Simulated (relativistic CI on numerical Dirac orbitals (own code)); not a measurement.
## Electric-dipole transitions in Mt+

Method of calculation: Dirac-Coulomb-Breit CI, orbitals from a KLI potential per configuration, QED by a radiative potential, valence Slater integrals scaled by 0.85, P86 correlation energy added to each configuration (own radial code, finite nucleus).

Configuration list (outside the closed core [Rn] 5f14): 6d⁶7s², 6d⁷7s, 6d⁸, 6d⁶7s7p, 6d⁷7p, 6d⁵7s²7p, 6d⁵7s²6f, 6d⁷7d, 6d⁷6f, 6d⁶7s8s, 6d⁵7s²8s, 6d⁷8s, 6d⁵7s²9s, 6d⁶8s², 6d⁵7p8s², 6d⁵6f8s². Double excitations out of closed p, d and f shells are left out; levels of such configurations are missing from the list, as are those of other unlisted configurations, and high levels can miss mixing partners.

```
λ vac (Å)            Lower                Upper   A (s⁻¹)        gf  Branching (%)
   1345.5   6d⁶7s² ³P2 [2]   6d⁶7s7p ⁷P°2 [198]  6.41e+08  8.69e-01           78.5
   1400.7   6d⁶7s² ³P2 [2]   6d⁶7s7p ⁵D°3 [177]  2.01e+08  4.13e-01           58.8
   1407.8   6d⁶7s² ⁵D4 [1]   6d⁶7s7p ⁵F°5 [173]  1.71e+08  5.59e-01           54.8
   1411.1   6d⁶7s² ⁵D4 [1]   6d⁶7s7p ³F°4 [172]  9.83e+07  2.64e-01           54.9
   1435.7   6d⁶7s² ⁵D4 [1]   6d⁶7s7p ³H°5 [163]  8.62e+07  2.93e-01           51.5
   1452.2   6d⁶7s² ³P2 [2]   6d⁶7s7p ³D°3 [162]  1.39e+08  3.07e-01           80.7
   1493.8    6d⁷7s ⁵F5 [3]   6d⁶7s7p ³H°6 [199]  9.15e+07  3.98e-01           74.6
   1498.0   6d⁶7s² ⁵D4 [1]   6d⁶7s7p ⁷F°5 [149]  1.25e+08  4.63e-01           84.9
   1504.4    6d⁷7s ⁵F5 [3]   6d⁶7s7p ⁵D°4 [196]  5.89e+08  1.80e+00           81.8
   1539.9    6d⁷7s ⁵F5 [3]  6d⁵7s²7p ³G°4 [185]  2.37e+08  7.59e-01           79.4
   1541.3   6d⁶7s² ³P2 [2]   6d⁶7s7p ⁵D°1 [142]  1.93e+08  2.07e-01           81.4
   1551.1    6d⁷7s ⁵F5 [3]   6d⁶7s7p ⁵G°4 [183]  1.01e+08  3.29e-01           53.1
   1564.8    6d⁷7s ⁵F5 [3]   6d⁶7s7p ⁵H°5 [176]  9.71e+07  3.92e-01           27.4
   1633.9    6d⁷7s ⁵F5 [3]   6d⁶7s7p ⁵D°4 [160]  7.07e+07  2.54e-01           41.3
   1685.3   6d⁶7s² ³P2 [2]   6d⁶7s7p ⁵G°3 [116]  8.45e+07  2.52e-01           83.1
   1701.6   6d⁶7s² ³P2 [2]   6d⁶7s7p ⁵P°3 [113]  6.56e+07  1.99e-01           90.8
   1752.2    6d⁷7s ⁵F5 [3]   6d⁶7s7p ⁵F°5 [140]  1.76e+08  8.90e-01           86.1
   1796.4    6d⁷7s ⁵F4 [8]   6d⁶7s7p ⁵H°5 [176]  1.72e+08  9.16e-01           48.6
   1866.0    6d⁷7s ⁵F5 [3]   6d⁶7s7p ⁵G°6 [123]  1.65e+08  1.12e+00           92.3
   2532.5  6d⁶7s² ³H6 [13]   6d⁶7s7p ⁵H°7 [115]  4.22e+07  6.09e-01           98.7
```

Terms are leading LS components. Brackets give the number of a level in order of energy, since labels repeat. The list gives strong lines, with weight on those to low levels, without lines whose two gauges differ by over a factor of 2.5, among the lowest 200 of 2531 levels, so that lines to higher ones, which can be the strongest, are missing, and without lines across small gaps between configurations, and without 57 lines that miss the measured interval by over 3.5 %, start from a term whose rates miss tabulated ones by over 60 %, have gauges far apart or, lacking measured levels, span too small a gap for the errors found; lines with a level outside our table were not tested and can miss by more. Levels whose partners in the same complex of configurations lie outside the list can be far off, and so can their lines. Rates are taken at the computed energies, electric ones in the length gauge.

Correlation outside the listed configurations is missing or only estimated: errors of thousands of cm⁻¹ between configurations and terms are usual at this charge. Rates and lifetimes follow the computed energies and can be off by large factors. The fine structure of a lone outer electron comes out too small, for d and f at times inverted, and misplaced configurations move strength between like terms.

LS names give the leading component of a level, which can be under half, so a name can repeat, a term be missing and a line seem to break the LS rules.

Time and hardware: the calculation behind this took 5.2 s (wall time) on one thread of AMD EPYC 7R43 (Zen 3). The host was shared with other jobs, which can slow a run.
